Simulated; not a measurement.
Values are calculated unless marked as measured or tabulated.
Pu V, 90 electrons, occupied as [Rn] 5f4. Level of theory: Dirac Kohn-Sham, exchange-only PBE, spin-unpolarised, spherical densities, point nucleus; open shells are shared between the two j in proportion to 2j + 1 (a radial shooting solver on a logarithmic mesh with Libxc functionals).

Spin-orbit splittings of the eigenvalues, e(l+1/2) - e(l-1/2), with zeta = 2 splitting/(2l+1) and mean radii in bohr:

shell	occ.	splitting (eV)	zeta (eV)	<r> j=l-1/2	<r> j=l+1/2
2p	6	4265	2843	0.04412	0.05464
3p	6	988.4	658.9	0.1336	0.1525
3d	10	197.9	79.17	0.1313	0.1369
4p	6	260.5	173.7	0.3069	0.3440
4d	10	47.54	19.02	0.3398	0.3508
4f	14	12.62	3.607	0.3379	0.3433
5p	6	63.50	42.34	0.6632	0.7420
5d	10	9.510	3.804	0.8238	0.8511
5f	4	1.233	0.3524	1.222	1.249
6p	6	11.37	7.581	1.523	1.728

Cost: the calculation behind this took 0.23 s of wall time on one thread (processor not recorded).
